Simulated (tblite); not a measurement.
Species: C₅H₉O₂P.
Z-matrix (Å and degrees, GFN2-xTB geometry), rows numbered from 1:
```
C 
O   1  1.4239
C   2  1.3290  1  117.05
O   3  1.2027  2  125.59  1    -0.30
P   3  1.8495  2  107.25  1   179.58
C   5  1.8574  3   96.14  2  -157.57
C   6  1.4893  5   66.95  3   -92.26
C   7  1.5057  5  117.92  6   112.12
H   1  1.0918  2  110.19  3    60.76
H   1  1.0866  2  106.31  3  -179.29
H   1  1.0918  2  110.08  3   -59.43
H   6  1.0821  5  116.30  7   111.14
H   6  1.0819  5  114.89  7  -110.84
H   7  1.0862  5  114.19  6  -108.72
H   8  1.0900  7  109.78  5  -159.06
H   8  1.0882  7  110.96  5    81.27
H   8  1.0883  7  110.61  5   -39.29
```

Computed with GFN2-xTB (tblite): harmonic, unscaled wavenumbers at the GFN2-xTB geometry, gas phase. Errors from tens to a few hundred cm⁻¹ against measured bands are possible. One conformer, not necessarily the lowest.

Harmonic wavenumbers (cm⁻¹): 35.5, 42.8, 107.6, 137.5, 183.0, 197.6, 244.0, 261.0, 326.5, 395.5, 479.9, 600.6, 638.4, 673.4, 792.2, 841.0, 890.8, 950.1, 977.3, 988.4, 995.0, 1068.0, 1117.3, 1118.1, 1154.3, 1156.8, 1174.9, 1316.4, 1382.5, 1398.5, 1407.9, 1441.3, 1458.7, 1483.1, 1488.9, 1753.2, 2979.9, 2989.7, 3003.0, 3007.0, 3028.0, 3030.7, 3045.9, 3048.0, 3068.9.

A = 4416, B = 944.6, C = 897.5 MHz; mass 132.034 u (most abundant isotopes); point group C1, symmetry number 1.

Zero-point energy?

½Σν̃ = 28940 cm⁻¹ = 82.74 kcal/mol.

Entropy at 350 K, 1 bar (ideal gas, RRHO, classical rotation)?

Translation 41.37, rotation 29.32, vibration 35.06: S = 105.7 cal/(mol K).

And Cp and H(350 K) − H(0)?

Cp = 40.44 cal/(mol K), of which vibrations give 32.49 (their classical limit is 45 R = 89.4); H(350 K) − H(0) = 8.83 kcal/mol without the zero-point energy, 6.05 from vibrations.

Blend soft modes into free rotors: weight 1/[1 + (100 cm⁻¹/ν̃)⁴] for the oscillator and the rest for a rotor with moment μB/(μ + B), μ = h/(8π²ν), B = 10⁻⁴⁴ kg m². What vibrational entropy results?

31.38 cal/(mol K) in place of 35.06, which changes −T·S at 350 K by +1.29 kcal/mol.

What must be added to the electronic energy to get the Gibbs energy at 350 K and 1 bar?

ZPE + [H(350 K) − H(0)] − T·S = 82.74 + 8.83 − 37.01 = 54.56 kcal/mol.

Which modes carry the vibrational entropy at 350 K?

35.5 cm⁻¹: 5.81; 42.8 cm⁻¹: 5.44; 107.6 cm⁻¹: 3.62; 137.5 cm⁻¹: 3.15; 183.0 cm⁻¹: 2.60; 197.6 cm⁻¹: 2.45 cal/(mol K); the other 39 give 11.98 together.

How do the functions run with temperature in this model?

```json
{"T (K)": "100", "S (cal/(mol K))": "71.0", "Cp (cal/(mol K))": "19.4", "H − H(0) (kcal/mol)": "1.37", "G − H(0) (kcal/mol)": "-5.73", "ln q(vib)": "2.28"}
{"T (K)": "200", "S (cal/(mol K))": "87.0", "Cp (cal/(mol K))": "27.7", "H − H(0) (kcal/mol)": "3.73", "G − H(0) (kcal/mol)": "-13.68", "ln q(vib)": "5.08"}
{"T (K)": "300", "S (cal/(mol K))": "99.8", "Cp (cal/(mol K))": "36.1", "H − H(0) (kcal/mol)": "6.92", "G − H(0) (kcal/mol)": "-23.04", "ln q(vib)": "7.69"}
{"T (K)": "500", "S (cal/(mol K))": "122.2", "Cp (cal/(mol K))": "51.9", "H − H(0) (kcal/mol)": "15.79", "G − H(0) (kcal/mol)": "-45.29", "ln q(vib)": "12.59"}
{"T (K)": "800", "S (cal/(mol K))": "150.2", "Cp (cal/(mol K))": "67.2", "H − H(0) (kcal/mol)": "33.85", "G − H(0) (kcal/mol)": "-86.29", "ln q(vib)": "19.40"}
{"T (K)": "1000", "S (cal/(mol K))": "165.9", "Cp (cal/(mol K))": "73.8", "H − H(0) (kcal/mol)": "47.98", "G − H(0) (kcal/mol)": "-117.94", "ln q(vib)": "23.58"}
```

q(vib) and H(0) count from the zero-point level.

Hindered rotation and anharmonicity are outside this model. Other conformers, if any are populated, would add a mixing term that is left out. The structure is chiral; the term R ln 2 for an equal mix with its mirror image is left out.

On one thread, Arm Neoverse N1 (aarch64), no GPU (shared host), this took 0.91 s of wall time. This covers the Hessian and the dipole derivatives.
